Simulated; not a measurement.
Results of a calculation; reference values are marked as such.
Neutral francium inside a hard spherical wall (all orbitals vanish at R), configuration held at [Rn] 7s1 and not refilled when levels cross. Level of theory: scalar-relativistic Kohn-Sham, LDA (Slater exchange, Perdew-Wang correlation), spin-polarised, spherical densities, point nucleus; open shells are filled with parallel spins first (spin-orbit coupling, left out, can overturn this in heavy ions) (a radial shooting solver on a logarithmic mesh with Libxc functionals). Eigenvalues in eV for spin up, with the zero of energy where the potential of the charges vanishes at infinity; a dash marks a level that is unbound or too diffuse for the functional's potential to be trusted. A positive occupied level is held by the wall or, in an anion where self-interaction has pushed it up, behind a barrier. The pressure on the wall is -dE/dV.

| R (bohr) | E (hartree) | kinetic (hartree) | e(5d) | e(6s) | e(6p) | e(7s) | e(7p, empty) | e(6d, empty) | pressure (GPa) |
|---|---|---|---|---|---|---|---|---|---|
| free | -24246.0993 | 27931.053 | -57.666 | -28.671 | -12.340 | -2.497 | -0.741 | -0.426 | 0 |
| 15 | -24246.0991 | 27931.054 | -57.650 | -28.655 | -12.325 | -2.485 | -0.661 | -0.380 | 0.00106 |
| 10 | -24246.0933 | 27931.094 | -57.359 | -28.371 | -12.055 | -2.175 | 0.205 | 0.074 | 0.103 |
| 8 | -24246.0732 | 27931.194 | -56.877 | -27.909 | -11.630 | -1.390 | 1.882 | 0.845 | 0.711 |
| 7 | -24246.0432 | 27931.330 | -56.405 | -27.472 | -11.233 | -0.383 | 3.794 | 1.648 | 2.12 |
| 6 | -24245.9697 | 27931.661 | -55.513 | -26.683 | -10.514 | 1.771 | 7.510 | 3.140 | 7.52 |
| 4 | -24244.9787 | 27936.041 | -48.214 | -20.716 | -4.196 | 21.392 | 35.308 | 14.538 | 214 |
| 3.5 | -24243.8710 | 27940.568 | -42.935 | -16.207 | 1.307 | 37.873 | 56.211 | 23.596 | 615 |
| 3 | -24241.3165 | 27950.382 | -34.253 | -7.731 | 12.265 | 69.202 | 94.110 | 40.776 | 2010 |
| 2.5 | -24234.7428 | 27974.404 | -18.848 | 10.964 | 36.848 | 133.69 | 169.04 | 76.721 | 7900 |
| 2 | -24214.7628 | 28043.744 | 13.852 | 62.299 | 102.46 | 284.07 | 337.40 | 162.85 | 40800 |

Timing: 11 timed runs behind this took 0.31 to 0.45 s of wall time each (median 0.39 s), on one thread (processor not recorded).
